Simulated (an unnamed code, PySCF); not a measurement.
Isomers of C5H10. Isolated molecules, 0 K electronic values unless said otherwise. One relaxed conformer stands for each flexible species; it need not be the lowest. Strings in code marks are SMILES.

Quantity: electronic energy of isomers of C5H10 relative to `C1CCCC1`, in kcal/mol.

Level 1: frozen-core CCSD(T)/cc-pVDZ // PBE0-D3(BJ)/def2-TZVP (unnamed code)
Level 2: PBE-D3(BJ)/def2-TZVP // PBE0-D3(BJ)/def2-TZVP (PySCF)
Level 3: r2SCAN/cc-pVTZ // PBE0-D3(BJ)/def2-TZVP (unnamed code)
Level 4: HF/3-21G // PBE0-D3(BJ)/def2-TZVP (PySCF)

```tsv
species	level 2	level 3	level 4
`CC=C(C)C`	9.59	9.53	13.8
`C/C=C/CC` (C–C–C–C torsion 119°)	12.2	12.0	14.1
`C[C@@H]1C[C@@H]1C`	18.0	17.9	28.4
`CC1(C)CC1`	16.4	15.9	26.6
`C=C(C)CC` (C–C–C–C torsion 117°)	12.0	11.7	14.4
`CCC1CC1` (C–C–C–C torsion 154°)	18.5	18.2	28.3
`C=CCCC` (C–C–C–C torsion -119°, C–C–C–C torsion -178°)	15.3	14.9	16.1
`C[C@@H]1C[C@H]1C`	16.9	16.6	27.0
```

Task: What does level 1 give for each?

Result: 
- `CC=C(C)C`: 11.8
- `C/C=C/CC` (C–C–C–C torsion 119°): 13.2
- `C[C@@H]1C[C@@H]1C`: 21.3
- `CC1(C)CC1`: 19.0
- `C=C(C)CC` (C–C–C–C torsion 117°): 12.8
- `CCC1CC1` (C–C–C–C torsion 154°): 21.6
- `C=CCCC` (C–C–C–C torsion -119°, C–C–C–C torsion -178°): 15.4
- `C[C@@H]1C[C@H]1C`: 19.9
